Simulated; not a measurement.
Input:

Input:
```yaml
crystal:
  periodic: [false, false, false]
  atoms:
    - {symbol: Rb, position_ang: [-0.00000000, -0.00000000, -2.26731938]}
    - {symbol: I, position_ang: [0.00000000, 0.00000000, 1.58284561]}
basis:
  gaussian:
    orbitals: def2-TZVPD
hamiltonian:
  xc: {name: wB97X-V}
total_charge: 1
magnetization: {spin_polarized: true, initial_magnetization: 1}
output: {forces: true}
```

Which total energy does the run end on?

-321.60050 Eh (wB97X-V/def2-TZVPD). The basis has 92 functions.
